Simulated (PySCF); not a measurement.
The numbers are results of PBE-D3(BJ)/def2-TZVP // PBE0-D4/def2-TZVP (PySCF 2.14.0), not measurements. Isolated molecules, 0 K electronic values unless said otherwise. One relaxed conformer stands for a flexible species; it need not be the lowest. Excitations are Tamm–Dancoff values on a coarser integration grid. The basis has no diffuse functions, so Rydberg states are missing or too high.

Reference species (SMILES): `C/C=C\N` (neutral, multiplicity 1).

| Property | Result |
|---|---|
| HOMO | -4.59 eV |
| S1 excitation (TDA) | 4.88 eV |
| S1 oscillator strength | 0.006 |
| S1–T1 gap (TDA) | 0.76 eV |

After one change: the HOMO increases by 0.03 eV; the S1 excitation (TDA) rises by 0.21 eV; the S1 oscillator strength is nearly the same; the S1–T1 gap (TDA) goes up by 0.28 eV.

**Question.** Name the change that produced these shifts. The new species is one of these.
A) `NC1CC1`
B) `C/C=N\C`
C) `C=NCC` (C–N–C–C torsion 122°)
D) `C/C=C/N`

**Answer.** D, `C/C=C/N`
